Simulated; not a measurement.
Reactions of C3H10OSi, SMILES `CCO[SiH2]C`.

Isolated molecules relaxed with PBE0-D4/def2-TZVP; ΔE leaves out vibrations. CBS: MP2 limit from def2 TZ/QZ plus the TZ coupled-cluster correction, frozen cores. This one scheme is used for every species. Elements past krypton have def2 core potentials. For Se, Te outer-core shells are correlated without core-valence functions, which leaves a few kJ/mol of doubt a bond. Scalar relativity is left out up to krypton. One conformer a species, not always the lowest.

```json
{"reaction": "`CCO[SiH2]C` + `CC[SeH]` → `CC[Se][SiH2]C` + ethanol", "CCSD(T)/CBS(def2) (eV)": "0.30"}
{"reaction": "`CCO[SiH2]C` + `FC(F)(F)[SiH3]` → `C[SiH2]C(F)(F)F` + `CCO[SiH3]`", "CCSD(T)/CBS(def2) (eV)": "-0.01"}
{"reaction": "`CCO[SiH2]C` + `N=CF` → `C[SiH2]/N=C/F` + ethanol", "CCSD(T)/CBS(def2) (eV)": "0.42"}
{"reaction": "`CCO[SiH2]C` + `C=C(O)[SiH3]` → `C=C([SiH3])OC` + `CO[SiH2]C`", "CCSD(T)/CBS(def2) (eV)": "0.48"}
{"reaction": "`CCO[SiH2]C` + `BC(=O)O` → `BC(=O)OC` + `CCO[SiH3]`", "CCSD(T)/CBS(def2) (eV)": "0.93"}
{"reaction": "`CCO[SiH2]C` + `NBN` → `CCNBN` + `C[SiH2]O`", "CCSD(T)/CBS(def2) (eV)": "-0.14"}
{"reaction": "`CCO[SiH2]C` + `COB(C)O` → `COB(C)OC` + `CCO[SiH3]`", "CCSD(T)/CBS(def2) (eV)": "?"}
{"reaction": "`CCO[SiH2]C` + `[SiH3][TeH]` → `C[SiH2][Te][SiH3]` + ethanol", "CCSD(T)/CBS(def2) (eV)": "?"}
{"reaction": "`CCO[SiH2]C` + H₂Te → `C[SiH2][TeH]` + ethanol", "CCSD(T)/CBS(def2) (eV)": "0.30"}
{"reaction": "`CCO[SiH2]C` + ethylmethylamine → `CCN(C)C` + `CO[SiH2]C`", "CCSD(T)/CBS(def2) (eV)": "?"}
```

(1) Fill in the missing values. (Estimate.)

Largest T1 diagnostic: 0.019, for `BC(=O)O`.

Answers

(1) The calculation gave: `CCO[SiH2]C` + `COB(C)O` → `COB(C)OC` + `CCO[SiH3]`: +1.06 eV; `CCO[SiH2]C` + `[SiH3][TeH]` → `C[SiH2][Te][SiH3]` + ethanol: +0.24 eV; `CCO[SiH2]C` + ethylmethylamine → `CCN(C)C` + `CO[SiH2]C`: +0.34 eV.

Wall-clock times of runs on species here (3 to 16 atoms): PBE0-D4/def2-TZVP relaxation (25 runs), 1.4 to 82 s each on 2 to 4 threads, plus one NVIDIA H100 GPU for 4 of the runs; PBE0-D4/def2-TZVP vibrational analysis (20 runs), 1.5 s to 3.3 min each on 2 to 4 threads, plus one NVIDIA H100 GPU for one of the runs. They ran on various AMD EPYC, Arm Neoverse and Intel Xeon processors (where recorded). Some hosts and some GPUs were shared, and the program was a development build.
